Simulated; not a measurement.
Reactions of GeH$_{8}$OSi$_{2}$ (`O[SiH]([SiH3])[GeH3]`).

Gas-phase electronic energies from the program, PBE0-D4/def2-TZVP geometries. CCSD(T)/CBS is the MP2 limit (def2-TZVPP, def2-QZVPP) plus CCSD(T) − MP2 in def2-TZVPP, frozen cores. This one scheme is used for every species. Elements past krypton have def2 core potentials. For Ge, Se, Sn outer-core shells are correlated without core-valence functions, which leaves a few kJ/mol of doubt a bond. Scalar relativity is left out up to krypton. Each species was taken in one conformer, which may not be the lowest.

Q: Order these by ΔE at CCSD(T)/CBS, lowest first. (Best estimate.)
A. `O[SiH]([SiH3])[GeH3]` + `[OH][Sn]([F])([F])[F]` → `[F][Sn]([F])([F])[O][SiH3]` + `O[SiH2][GeH3]`
B. `O[SiH]([SiH3])[GeH3]` + `CC1N[SiH2]1` → `CC1[SiH2]N1[SiH3]` + `O[SiH2][GeH3]`
C. `O[SiH]([SiH3])[GeH3]` + `BCl` → `[SiH3]BCl` + `O[SiH2][GeH3]`
D. `O[SiH]([SiH3])[GeH3]` + `BO` → `BO[SiH](O)[SiH3]` + GeH₄
E. `O[SiH]([SiH3])[GeH3]` + `N[SiH2][SeH]` → `[SiH3]N[SiH2][SeH]` + `O[SiH2][GeH3]`
F. `O[SiH]([SiH3])[GeH3]` + `OCS` → `OC[S][GeH3]` + `O[SiH2][SiH3]`
G. `O[SiH]([SiH3])[GeH3]` + `N[SiH2][SiH3]` → `[SiH3][SiH2][NH][GeH3]` + `O[SiH2][SiH3]`

A: A (-98.0 kJ/mol), D (-87.2 kJ/mol), B (-67.2 kJ/mol), E (-54.0 kJ/mol), F (-31.6 kJ/mol), G (+7.8 kJ/mol), C (+19.3 kJ/mol).

Largest T1 diagnostic: 0.015, for `[OH][Sn]([F])([F])[F]`.

Wall-clock times of runs on species here (4 to 14 atoms): PBE0-D4/def2-TZVPP single point (18 runs), 0.55 to 7.5 s each on 2 to 8 threads; CCSD(T)/def2-TZVPP single point (18 runs), 1.1 s to 11 min each on 2 to 8 threads, plus one NVIDIA H100 GPU for 3 of the runs. They ran on various AMD EPYC, Arm Neoverse and Intel Xeon processors (where recorded). Some hosts and some GPUs were shared, and the program was a development build.
